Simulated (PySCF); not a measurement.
**Property card for `N#[C][Co](<-[C-]#[O+])(<-[C-]#[O+])(<-[C-]#[O+])<-[C-]#[O+]` (Co(CN)(CO)4)**

Compound: Co(CN)(CO)4, C5CoNO4 (singlet state).
Cartesian coordinates in Å at the PBE0-D3(BJ)/def2-SVP level; atoms count from 1:
```
atom  x, y, z in Å
Co1    0.0067   -0.0079   -0.1426
C2     0.1486    0.0015    1.7379
N3     0.2348    0.0073    2.8972
C4    -0.1207   -0.0159   -1.9244
O5    -0.2025   -0.0210   -3.0562
C6     1.8139   -0.0066   -0.1213
O7     2.9465   -0.0068   -0.0535
C8    -0.8996    1.5399    0.0715
O9    -1.4730    2.5006    0.2597
C10   -0.8940   -1.5571    0.0840
O11   -1.4625   -2.5194    0.2785
```

**PBE0-D3(BJ)/def2-SVP geometry optimisation, gas phase (PySCF)**

* Rotational constants A, B, C: 0.959, 0.828, 0.816 GHz

B3LYP/def2-SVPD ground state and vertical TDDFT (core frozen in the response) (PySCF):

- Dipole moment: 5.26 D
- HOMO energy: -8.03 eV
- LUMO energy: -2.27 eV
- HOMO–LUMO gap: 5.76 eV
- Lowest singlet excitation: 3.73 eV (333 nm, f = 0.002)
- Strongest line among the 15 lowest singlet transitions: S10/S11 at 5.00 eV (248 nm, f = 0.083 summed over these states)
- Lowest triplet excitation (Tamm–Dancoff): 2.97 eV
- Static isotropic polarisability: 99.6 au
- Electronic spatial extent ⟨r²⟩ about the centre of nuclear charge: 1733 bohr²

B3LYP/pcSseg-1 (pcSseg-2 on Co) ground state and GIAO shieldings, non-relativistic (PySCF):

- 13C chemical shifts (computed TMS as zero) by class: 215.2 (C4/C6/C8/C10), 111.4 (C2) ppm

Monoisotopic mass from the formula: 196.9159 u.

With B = h/(8π²I), that is 505.379 GHz u Å² over I, the principal moments of inertia are 527.1, 610.4 and 619.4 u Å² (most abundant isotopes). S1 lies 2.03 eV below the HOMO–LUMO gap. The 15 singlets span 3.73 to 5.41 eV, and their oscillator strengths add up to 0.15. The vertical singlet–triplet gap S1 − T1 is 0.76 eV (TDDFT singlet less Tamm–Dancoff triplet). The polarisability is 14.75 Å³ as a volume (1 au = 0.148185 Å³), or 1.04 au for each of the 96 electrons. The rotational constants are those of a nearly prolate symmetric top. The dipole equals about 17.6 × 10⁻³⁰ C·m (1 D = 3.33564 × 10⁻³⁰ C·m). No computed singlet falls in the visible range (750 to 380 nm, 1.65 to 3.26 eV); S1 lies 0.47 eV above its blue end.

 NMR classes are plain means over equivalent atoms (diastereotopic ones count apart unless rotation or inversion swaps them), as if these changed places fast; in this geometry the members of some classes differ.

Wall times with 11 atoms in the input: B3LYP/pcSseg-1 Co:pcSseg-2 NMR shielding, 71 s; PBE0-D3(BJ)/def2-SVP geometry optimisation, 5.5 min; TDDFT B3LYP/def2-SVPD, 11 min. They ran on one thread of Arm Neoverse V1. This isn't a like-for-like benchmark. The hosts were shared with other jobs, which can slow a run.
